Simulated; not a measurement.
Results of a calculation; reference values are marked as such.
All-electron atom: Pb21+ in [Kr] 4d10 4f13 5s2. Code: a radial shooting solver on a logarithmic mesh with Libxc functionals. Model: scalar-relativistic Kohn-Sham, SCAN, spin-unpolarised, spherical densities, finite nucleus; meta-GGA in the generalised Kohn-Sham scheme; Fermi nuclear charge, rms radius 5.5012 fm.

Radial electron density D(r) = 4 pi r^2 rho(r):

r (bohr),D(r) (e/bohr)
0.00134,18.74
0.001535,22.56
0.001745,26.76
0.001983,31.58
0.002272,37.43
0.002582,43.64
0.002958,50.98
0.003362,58.53
0.003821,66.58
0.004378,75.49
0.004976,83.95
0.005656,92.15
0.006479,100.1
0.007364,106.5
0.008437,111.5
0.009589,114.2
0.0109,114.7
0.01249,113.0
0.01419,109.7
0.01626,105.6
0.01848,102.4
0.021,101.3
0.02406,103.9
0.02735,110.7
0.03108,121.2
0.03561,134.8
0.04047,146.5
0.04637,154.3
0.0527,154.5
0.0599,147.5
0.06862,135.4
0.07799,124.9
0.08864,120.7
0.1016,125.4
0.1154,135.6
0.1322,144.4
0.1503,142.5
0.1708,128.2
0.1957,105.5
0.2224,87.66
0.2548,80.94
0.2896,85.60
0.3292,92.94
0.3771,93.34
0.4286,82.65
0.4872,64.31
0.5582,43.36
0.6344,27.32
0.7268,15.59
0.826,8.622
0.9388,4.351
1.076,1.791
1.222,0.6286
1.389,0.1703
1.592,0.03042
1.809,0.004184
2.073,0.0003274

D(r) has 4 maxima, at r = 0.0106, 0.0494, 0.139, 0.354 bohr, and minima at 0.0207, 0.0886, 0.255 bohr, inside which lie 1.88, 10.99, 30.30 electrons.

Run time: the calculation behind this took 0.1 s of wall time on one thread (processor not recorded).
